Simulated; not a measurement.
Species: Au III. Configuration: [Xe] 4f14 5d9.

Calculated with a radial shooting solver on a logarithmic mesh with Libxc functionals: scalar-relativistic Kohn-Sham, LDA (Slater exchange, Perdew-Wang correlation), spin-polarised, spherical densities, finite nucleus; open shells are filled with parallel spins first (spin-orbit coupling, left out, can overturn this in heavy ions); Fermi nuclear charge, rms radius 5.4371 fm.

Energy parts (hartree):
total: -18995.9862
kinetic: 21236.3184
electron-nucleus: -47204.2509
Hartree: 7323.0379
exchange-correlation: -351.0916

Orbitals (lengths in bohr, moments of r in powers of bohr):
| orbital | occ. | eigenvalue (hartree) | <r> |
|---|---|---|---|
| 1s up | 1 | -2965.614 | 0.01688 |
| 1s down | 1 | -2965.614 | 0.01688 |
| 2s up | 1 | -524.0040 | 0.07118 |
| 2s down | 1 | -524.0013 | 0.07118 |
| 2p up | 3 | -453.4674 | 0.06426 |
| 2p down | 3 | -453.4651 | 0.06426 |
| 3s up | 1 | -124.2801 | 0.1840 |
| 3s down | 1 | -124.2787 | 0.1840 |
| 3p up | 3 | -103.8103 | 0.1852 |
| 3p down | 3 | -103.8089 | 0.1852 |
| 3d up | 5 | -81.85721 | 0.1677 |
| 3d down | 5 | -81.85514 | 0.1677 |
| 4s up | 1 | -27.57647 | 0.4074 |
| 4s down | 1 | -27.57366 | 0.4074 |
| 4p up | 3 | -20.85865 | 0.4339 |
| 4p down | 3 | -20.85582 | 0.4338 |
| 4d up | 5 | -12.77793 | 0.4587 |
| 4d down | 5 | -12.77460 | 0.4586 |
| 5s up | 1 | -4.79971 | 0.9254 |
| 5s down | 1 | -4.78230 | 0.9246 |
| 4f up | 7 | -3.80075 | 0.4987 |
| 4f down | 7 | -3.79618 | 0.4984 |
| 5p up | 3 | -3.00929 | 1.068 |
| 5p down | 3 | -2.98870 | 1.067 |
| 5d up | 5 | -1.02578 | 1.496 |
| 5d down | 4 | -1.00409 | 1.500 |
| 6s up | 0 | -0.85720 | 2.404 |
| 6s down | 0 | -0.84421 | 2.419 |
| 6p up | 0 | -0.54817 | 3.036 |
| 6p down | 0 | -0.54029 | 3.062 |

The highest occupied level is 5d down at -27.323 eV. For comparison, the ionisation energy in NIST's Atomic Spectra Database is 30 eV (theoretical). In exact Kohn-Sham theory the highest level is minus the ionisation energy, but local and semilocal functionals leave it too shallow, through self-interaction and a potential that decays too fast; potentials with the right tail come closer. The spin density at the nucleus is -4.795 e/bohr^3 (1s -0.125, 2s -0.518, 3s -0.048, 4s 0.341, 5s -4.446). The electron density at the nucleus is 2.292e+06 e/bohr^3 (large components only).

The run behind this took 0.36 s on one thread (processor not recorded).
